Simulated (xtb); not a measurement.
xtb input:

```bash
xtb mol.xyz --gfn 2 --ohess tight --chrg -1 --uhf 1
```
mol.xyz:
```
4

S     -0.92035393     0.43063448     0.49840136
S      0.89780411     0.47923797    -0.44665398
H     -1.52171139    -0.42882661    -0.29109215
H      1.53036999    -0.48481771     0.27813813
```

Question: What final total energy does it print?

Answer: -7.71385 Eh (GFN2-xTB).
